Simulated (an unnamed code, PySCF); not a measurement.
CH$_{3}$BrClFOSi, singlet, at a GFN2-xTB geometry. Base run: PySCF with CASSCF(4,4)/STO-3G.

The PySCF input:
```python
from pyscf import gto, scf, mcscf
import numpy

mol = gto.Mole()
mol.atom = '''
    C    -2.601504    0.355635   -0.713705
    O    -1.285404    0.834662   -0.855467
    Si    0.133386    0.166089   -0.558150
    F     0.416211   -1.032033   -1.583414
    Cl    1.498164    1.581518   -0.757750
    Br    0.103930   -0.841687    1.374648
    H    -3.270320    1.207108   -0.828896
    H    -2.742935   -0.093779    0.271379
    H    -2.814125   -0.388155   -1.482643
'''
mol.basis = 'sto-3g'
mol.charge = 0
mol.spin = 0
mol.verbose = 3
mol.build()

mf = scf.RHF(mol)
mf.kernel()
mc = mcscf.CASSCF(mf, 4, 4)
mc.fix_spin_(ss=0.0)
mc.kernel()
occ = numpy.linalg.eigvalsh(mc.fcisolver.make_rdm1(mc.ci, mc.ncas, mc.nelecas))[::-1]
ss = mc.fcisolver.spin_square(mc.ci, mc.ncas, mc.nelecas)[0]
print('natural occupations', occ.round(4), ' <S^2>', round(ss, 4))
```

Programs used: unnamed code, PySCF; a row that names a program was run with it.

The base run was repeated with changes; each row names its change, and settings that it needs were set with it.

| change | ΔE vs base (mEh) | natural occupations | <S^2> of the state | outcome |
|---|---|---|---|---|
| base | 0.000 | 1.99 1.98 0.02 0.01 | 0.00 | converged |
| orbitals = fixed (CASCI); correction = SC-NEVPT2 | (withheld) | (withheld) | 0.00 | converged |
| active space = 6 electrons, 8 orbitals | -30.177 | 1.99 1.98 1.98 0.02 0.02 0.01 0.00 0.00 | 0.00 | converged |
| correction = SC-NEVPT2 | (withheld) | 1.99 1.98 0.02 0.01 | 0.00 | converged |
| start = MP2 natural orbitals | -17.362 | 1.98 1.98 0.02 0.02 | 0.00 | converged |
| code = unnamed; correction = SC-NEVPT2, all electrons | (withheld) | - | - | converged |
| code = unnamed | -17.344 | - | - | converged |
| active space = 4 electrons, 6 orbitals | -21.014 | 1.98 1.98 0.02 0.02 0.00 0.00 | 0.00 | converged |
| conv_tol = 1e-5 | 0.000 | 1.99 1.98 0.02 0.01 | 0.00 | converged |
| active space = 8 electrons, 9 orbitals | -48.770 | 1.99 1.98 1.98 1.97 0.03 0.02 0.02 0.01 0.00 | 0.00 | converged |
| active space = 10 electrons, 9 orbitals | - | - | - | not converged |

Question: What belongs in the gaps?

Answer: 
- orbitals = fixed (CASCI); correction = SC-NEVPT2, ΔE vs base (mEh): -126.6
- orbitals = fixed (CASCI); correction = SC-NEVPT2, natural occupations: 2.00 2.00 0.00 0.00
- correction = SC-NEVPT2, ΔE vs base (mEh): -131.1
- code = unnamed; correction = SC-NEVPT2, all electrons, ΔE vs base (mEh): -135.1

Active orbitals are taken around the Fermi level unless the row says otherwise; CASSCF can end in different local minima, and two programs can end on different orbitals. State-averaged rows give the lowest state.
